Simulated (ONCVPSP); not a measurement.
Logarithmic derivatives: tantalum (Ta), ONCV

```json
{
 "Element": "tantalum",
 "Generator": "ONCVPSP 4.0.1",
 "Type": "optimised norm-conserving Vanderbilt (ONCV)",
 "Functional": "revPBE",
 "Relativity": "scalar-relativistic",
 "Frozen core": "[Kr] 4d10 4f14",
 "Valence charge": "13",
 "Reference configuration": "5s2 5p6 5d2 (charge +3)",
 "Partial waves": "5s: rc 1.65 bohr, ncon 4, nbas 8, qcut 5.9 1/bohr, local; 5p: rc 1.65 bohr, ncon 5, nbas 8, qcut 10.5 1/bohr, 3 projectors, debl 4 Ha; 5d: rc 2.75 bohr, ncon 3, nbas 8, qcut 6.5 1/bohr, 2 projectors, debl 0.5 Ha",
 "Local potential": "the s channel",
 "Core correction": "Teter function, fcfact 3.5, rcfact 1.55"
}
```

In the d channel the program set the typed energies aside and used -1.066, 0.250 Ha.

The phase is arctan(r·R′/R) of the radial function R(r), unwrapped; energies in Ha, scanned from -5 to 5 Ha. A pole is an energy at which the radial function vanishes at the test radius. The pseudo phase is shifted by a multiple of π to meet the all-electron one at the reference energy, and phase errors are pseudo minus all-electron; the curves can meet again beyond the range given. Levels narrower than the energy grid can be missing from the lists of poles.

```csv
channel,radius (bohr),reference energy (Ha),"poles, all-electron","poles, pseudo",unbroken range about the reference energy with phases within 0.05 rad,phase error 1 Ha above the reference energy (rad)
s,1.67,-3.71,-3.11,"-3.15, 2.72",-4.2 to -2.3,-0.027
p,1.67,-2.47,-1.41,-1.41,the whole range,-0.000
d,2.78,-1.07,"-0.86, 2.00","-0.86, 1.99",below 3.6,-0.000
```

Phases in the p channel:

```
E (Ha)  all-electron  pseudo
 -4.96         1.160   1.160
 -4.72         1.118   1.118
 -4.48         1.063   1.063
 -4.24         0.986   0.986
 -4.00         0.872   0.872
 -3.76         0.693   0.693
 -3.52         0.394   0.394
 -3.28        -0.074  -0.074
 -3.04        -0.592  -0.592
 -2.80        -0.961  -0.961
 -2.56        -1.183  -1.183
 -2.32        -1.322  -1.322
 -2.08        -1.415  -1.415
 -1.84        -1.483  -1.483
 -1.60        -1.535  -1.535
 -1.36        -1.578  -1.578
 -1.12        -1.615  -1.615
 -0.88        -1.649  -1.649
 -0.64        -1.681  -1.681
 -0.40        -1.712  -1.712
 -0.16        -1.744  -1.744
  0.08        -1.778  -1.778
  0.32        -1.815  -1.815
  0.56        -1.859  -1.859
  0.80        -1.910  -1.910
  1.04        -1.974  -1.974
  1.28        -2.057  -2.057
  1.52        -2.169  -2.169
  1.76        -2.329  -2.329
  2.00        -2.563  -2.563
  2.24        -2.894  -2.894
  2.48        -3.290  -3.290
  2.72        -3.651  -3.651
  2.96        -3.915  -3.915
  3.20        -4.096  -4.096
  3.44        -4.220  -4.220
  3.68        -4.309  -4.309
  3.92        -4.375  -4.375
  4.16        -4.425  -4.425
  4.40        -4.466  -4.466
  4.64        -4.499  -4.499
  4.88        -4.526  -4.526
```

The ONCVPSP run behind this took 5 s of wall time on one thread (processor not recorded).
